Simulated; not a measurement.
SnH2MeBr (CH5BrSn). Charge 0, multiplicity 1. Geometry relaxed at PBE-D4/def2-SVP.

```tsv
atom	x (Å)	y (Å)	z (Å)
Sn1	0.875	0.118	0.397
H2	1.690	1.597	0.024
H3	1.945	-1.237	0.313
C4	-0.938	-0.160	-0.745
H5	-0.696	-0.195	-1.825
H6	-1.625	0.683	-0.545
H7	-1.419	-1.108	-0.440
Br8	0.169	0.302	2.821
```

In the def2 sets Sn takes a core potential; there is no spin–orbit coupling.

**Question.** Estimate the harmonic wavenumbers at RKS PBE-D4/def2-SVP (unscaled). Is this a minimum?

**Answer.** 75, 109, 245, 346, 479, 510, 573, 678, 750, 767, 1161, 1376, 1383, 1847, 1863, 2993, 3108, 3119 cm⁻¹. Yes, no mode is imaginary beyond noise. Zero-point energy 127.9 kJ/mol. Hardware: 4 threads of Arm Neoverse V1 on a shared host. Wall time 30 s.
